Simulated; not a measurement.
Species: neutral krypton. Configuration: [Kr]. All-electron calculation, scalar-relativistic Kohn-Sham, Wu-Cohen GGA, spin-polarised, spherical densities, point nucleus. Program: a radial shooting solver on a logarithmic mesh with Libxc functionals.

Normalised radial functions P(r) = r R(r), r in bohr:

```
   r/bohr * 4s (the largest magnitude, 0.903, reaches the edge; | marks zero)
 0.001836                             |*
 0.002086                             |*
  0.00239                             |*
 0.002738                             | *
 0.003137                             | *
 0.003594                             | *
 0.004085                             | *
  0.00468                             | *
 0.005362                             |  *
 0.006143                             |  *
 0.007038                             |  *
 0.007999                             |   *
 0.009165                             |   *
   0.0105                             |   *
  0.01203                             |   *
  0.01367                             |    *
  0.01566                             |    *
  0.01795                             |    *
  0.02056                             |    *
  0.02356                             |    *
  0.02677                             |    *
  0.03067                             |   *
  0.03514                             |   *
  0.04026                             |  *
  0.04613                             |*
  0.05242                             *
  0.06006                            *|
  0.06881                          *  |
  0.07884                        *    |
  0.09032                      *      |
   0.1027                     *       |
   0.1176                     *       |
   0.1347                     *       |
   0.1544                      *      |
   0.1769                        *    |
    0.201                           * |
   0.2303                             | *
   0.2638                             |     *
   0.3023                             |         *
   0.3463                             |           *
   0.3936                             |             *
    0.451                             |            *
   0.5167                             |        *
   0.5919                             |   *
   0.6781                          *  |
   0.7708                   *         |
    0.883             *               |
    1.012       *                     |
    1.159   *                         |
    1.317  *                          |
    1.509   *                         |
    1.729      *                      |
    1.981          *                  |
     2.27              *              |
     2.58                  *          |
    2.955                      *      |
    3.386                         *   |
    3.879                           * |
    4.444                            *|
    5.051                            *|
    5.787                             *
     6.63                             *
```

4s: eigenvalue -23.064 eV, 3 radial nodes at r = 0.0531, 0.216, 0.644 bohr, <r> = 1.57 bohr, 90 % of the charge inside 2.34 bohr.

The run behind this needed 0.19 s (wall time) on one thread (processor not recorded).
